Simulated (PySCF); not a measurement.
A survey of 29Si NMR shifts

[PySCF 2.14.0 with density-fitted response routines: geometry: GFN2-xTB; GIAO PBE0/pcSseg-1 shieldings; one conformer; non-relativistic; isolated molecule; averaged over atoms made equivalent by symmetry, fast rotation or ring inversion]

Shieldings were converted by a linear fit to measured shifts: 29Si: δ = 279.94 − 0.822σ (rms 8.9 ppm, 72 shifts, 25.8 ppm with the 6 outliers that the fit left out vs TMS, solution or neat liquid). A few per cent of atoms miss by over 2 rms, more outside the fitted compound classes.

Task: Give the 29Si shifts of `O=CN1CCCO[Si@@H]1O[SiH3]`, `CO[Si@@H](O)CO/C=C/F`.

Result: 
| compound | environment | δ (ppm) |
| --- | --- | --- |
| [O:1]=[CH:2][N:3]1[CH2:4][CH2:5][CH2:6][O:7][Si@@H:8]1[O:9][SiH3:10] | Si10: silicon bonded to O, 3 H | -36.7 |
| [O:1]=[CH:2][N:3]1[CH2:4][CH2:5][CH2:6][O:7][Si@@H:8]1[O:9][SiH3:10] | Si8: silicon bonded to N, 2 O, H, in a 6-membered ring | -59.1 |
| CO[Si@@H](O)CO/C=C/F | silicon bonded to C, 2 O, H | -34.1 |

Task: Match the shifts -7.2, -29.1, -37.7, -68.8 ppm to `C[SiH2][C@@H](CC#N)OC1CC1`, `C[C@@]1(OCF)CO[SiH2]O1`, `C=N[SiH2][C@H](C)CC(=O)OC`, `C=CO/C=C/C(=C)[SiH3]`.

Result: -7.2: C[C@@]1(OCF)CO[SiH2]O1 (silicon bonded to 2 O, 2 H, in a 5-membered ring); -29.1: C=N[SiH2][C@H](C)CC(=O)OC (silicon bonded to C, N, 2 H); -37.7: C[SiH2][C@@H](CC#N)OC1CC1 (silicon bonded to 2 C, 2 H); -68.8: C=CO/C=C/C(=C)[SiH3] (silicon bonded to C, 3 H).

Time and hardware: 6 timed runs behind this (PBE0/pcSseg-1 NMR shielding; inputs of 18 to 23 atoms) took 43 s to 1.8 min of wall time each (median 57 s), on one thread of various Arm Neoverse processors. The hosts were shared with other jobs.
